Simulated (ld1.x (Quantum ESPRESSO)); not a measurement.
## Pseudopotential generation for chromium: PAW, PBEsol, scalar-relativistic.

| Quantity | Value |
| --- | --- |
| Element | Cr (Z = 24) |
| Generator | ld1.x (Quantum ESPRESSO) 7.5 |
| Type | PAW |
| Functional | PBEsol |
| Relativity | scalar-relativistic |
| Frozen core | [Ne] |
| Valence charge | 14 |
| Reference configuration | 3s2 3p6 3d5 4s1 4p0 |
| Partial waves | 3s (bound): rcut 1.20, rcutus 1.45 bohr; 4s (bound): rcut 1.20, rcutus 1.45 bohr; 3p (bound): rcut 1.35, rcutus 1.55 bohr; 4p (bound, empty): rcut 1.35, rcutus 1.55 bohr; 3d (bound): rcut 1.25, rcutus 1.65 bohr; 3d channel at 0.85 Ry: rcut 1.25, rcutus 1.65 bohr; 4f channel at 0.45 Ry: rcut 1.40, rcutus 1.75 bohr; 4f channel at 2.15 Ry: rcut 1.40, rcutus 1.75 bohr |
| Local potential | all-electron potential smoothed inside 1.55 bohr (lloc = -1) |
| Core correction | a·sin(br)/r model core inside 0.75 bohr |
| Augmentation charge | PSQ, radius 1.40 bohr |

All-electron outer shells of the reference configuration (PBEsol, scalar-relativistic, ld1.x):

```json
{"shell": "2s", "level (eV)": "-666.34", "outermost node (bohr)": "0.09", "outermost maximum (bohr)": "0.24"}
{"shell": "2p", "level (eV)": "-560.29", "outermost node (bohr)": "–", "outermost maximum (bohr)": "0.20"}
{"shell": "3s", "level (eV)": "-73.77", "outermost node (bohr)": "0.36", "outermost maximum (bohr)": "0.78"}
{"shell": "3p", "level (eV)": "-45.34", "outermost node (bohr)": "0.33", "outermost maximum (bohr)": "0.80"}
{"shell": "4s", "level (eV)": "-4.02", "outermost node (bohr)": "1.12", "outermost maximum (bohr)": "2.74"}
{"shell": "3d", "level (eV)": "-2.93", "outermost node (bohr)": "–", "outermost maximum (bohr)": "0.84"}
{"shell": "4p", "level (eV)": "-0.95", "outermost node (bohr)": "1.25", "outermost maximum (bohr)": "3.89"}
```

(1) Is the overlap operator S = 1 + Σ q|β⟩⟨β| positive definite (Bessel basis up to 400 Ry)?

(2) Tests: 3s2 3p6 3d5 4s0 4p0; 3s2 3p6 3d4 4s0 4p0; 3s2 3p6 3d3 4s0 4p0; 3s2 3p6 3d4 4s1 4p1; 3s2 3p5 3d5 4s1 4p0; 3s2 3p6 3d5.5 4s0.5 4p0; 3s2 3p6 3d5 4s0 4p1. Which has the largest error in its energy relative to the reference configuration, and how large is it?

Answers

(1) No: its lowest eigenvalue is -0.088, in the s channel, so the generalised eigenproblem breaks down once the basis is large enough.

(2) 3s2 3p5 3d5 4s1 4p0, with -15 meV (all-electron minus pseudo) on +51.42 eV.

The ghost test of this file was not conclusive. Its overlap operator is not positive definite in a basis up to 400 Ry (lowest eigenvalue s -0.09), so the file is unfit for use: the generalised eigenproblem breaks down once the basis is large enough, and its test numbers describe a broken file.

Run time: the calculation behind this took 1.9 s of wall time on one thread (processor not recorded).
